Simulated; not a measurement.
Computed order of ionisation of polonium. At each step one electron was removed from each of the four highest sub-shells of the ion before, moves of one valence electron (up to charge 6) and mostly the configuration listed by NIST too were tried, and the lowest configuration was kept. Method: Dirac Kohn-Sham, PBE, spin-unpolarised, spherical densities, finite nucleus; Fermi nuclear charge, rms radius of each element as measured or else 0.836 A^(1/3) + 0.57 fm; computed with a radial shooting solver on a logarithmic mesh with Libxc functionals. Sub-shells are occupied by j as written (lower j first in brackets).

\begin{tabular}{lrrrrrr}
species & lowest configuration found & NIST configuration & margin to the next tried (eV) & IE (eV) & NIST IE (eV) & kind \\ \hline
Po & [Hg] 6p(1/2: 2, 3/2: 2) & same & - & 8.207 & 8.418 & exp. \\
Po+ & [Hg] 6p(1/2: 2, 3/2: 1) & same & 2.778 & 15.732 & 19 & semi-emp. \\
Po2+ & [Hg] 6p(1/2: 2, 3/2: 0) & same & 3.175 & 27.576 & 27 & semi-emp. \\
Po3+ & [Hg] 6p(1/2: 1, 3/2: 0) & same & 10.888 & 37.308 & 36 & theory \\
Po4+ & [Hg] & same & 11.478 & 59.612 & 57 & theory \\
Po5+ & [Xe] 4f14 5d10 6s1 & same & 12.131 & 71.531 & 69 & theory \\
Po6+ & [Xe] 4f14 5d10 & same & 22.946 & 108.85 & 108 & theory \\
Po7+ & [Xe] 4f14 5d(3/2: 4, 5/2: 5) & same & 3.849 & 127.70 & 125 & theory \\
Po8+ & [Xe] 4f14 5d(3/2: 4, 5/2: 4) & same & 4.037 & 147.18 & 146 & theory \\
Po9+ & [Xe] 4f14 5d(3/2: 4, 5/2: 3) & same & 4.229 & 167.26 & 166 & theory \\
Po10+ & [Xe] 4f14 5d(3/2: 4, 5/2: 2) & same & 4.424 & 187.89 & 186 & theory \\
Po11+ & [Xe] 4f14 5d(3/2: 4, 5/2: 1) & same & 4.623 & 209.06 & 209 & theory \\
Po12+ & [Xe] 4f14 5d(3/2: 4, 5/2: 0) & same & 4.825 & 235.75 & 235 & theory \\
Po13+ & [Xe] 4f14 5d(3/2: 3, 5/2: 0) & same & 71.774 & 258.31 & 257 & theory \\
\end{tabular}

Reference values: NIST Atomic Spectra Database (exp. = measured, semi-emp. = semi-empirical, theory = theoretical value adopted there). Spin polarisation and multiplet splitting are left out, so open shells lie too high by an amount that depends on their filling.

Beside tabulated values, note that spin-unpolarised runs miss the spin-polarisation part of the exchange energy of open shells.

Time and hardware: 15 timed runs behind this took 0.22 to 5 s of wall time each (median 0.3 s), on one thread (processor not recorded).
